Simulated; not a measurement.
Br₂Hg (SMILES [Br][Hg][Br]), singlet, at a GFN2-xTB geometry (such geometries of metal compounds can be far from the true shape) (core potentials on Hg); SVWN5/def2-SV(P).

Starting point, a job that works:

The input:
Input:
```yaml
crystal:
  periodic: [false, false, false]
  atoms:
    - {symbol: Hg, position_ang: [0.00000000, 0.00000000, 0.00000000]}
    - {symbol: Br, position_ang: [0.00000000, 0.00000000, 2.42322459]}
    - {symbol: Br, position_ang: [-0.00000000, -0.00000000, -2.42322459]}
basis:
  gaussian:
    orbitals: def2-SV_P_.json
hamiltonian:
  xc: {name: SVWN5}
```
The basis file holds def2-SV(P) in the JSON format of the Basis Set Exchange.

It converges to -5293.94046 Eh.

Edit:
```diff
   xc: {name: SVWN5}
+total_charge: 0.5
```

Problem. Predict the outcome of the edited job.

Solution. The charge isn't a whole number. The program stops before any SCF cycle: `Error: invalid value for 'total_charge': a molecule in open space takes a whole number`.

Edit:
Input:
```diff
   gaussian:
-    orbitals: def2-SV_P_.json
+  orbitals: def2-SV_P_.json
 hamiltonian:
```

Problem. What does the program do after this edit?

Solution. The block under gaussian lost its indent. The program stops before any SCF cycle: `Error: YAML parse error: error: line 8 column 11: 'gaussian:' is empty; name the basis at 'orbitals', or remove the key`.

Edit:
Input:
```diff
 hamiltonian:
-  xc: {name: SVWN5}
+  xc: {name: SVW5N}
```

Problem. What does the program do after this edit?

Solution. The functional is misspelt as SVW5N. The program stops before any SCF cycle: `Error: YAML parse error: error: line 11 column 7: hamiltonian.xc: no functional is named "SVW5N"; the names, which are not case-sensitive, are SVWN5, SPW92, PBE, PBE0, PBEsol, revPBE, revPBE0, RPBE, rPW86-PBE, HSE06, wPBEh, LC-wPBE, HISS, HF, BLYP, B3LYP, B3LY`.

Edit:
```diff
   xc: {name: SVWN5}
+accuracy: tight
```

Problem. What happens when this is run?

Solution. accuracy has a value that isn't offered. The program stops before any SCF cycle: `Error: YAML parse error: error: line 12 column 1: unknown variant 'tight', expected one of low, medium, high`.
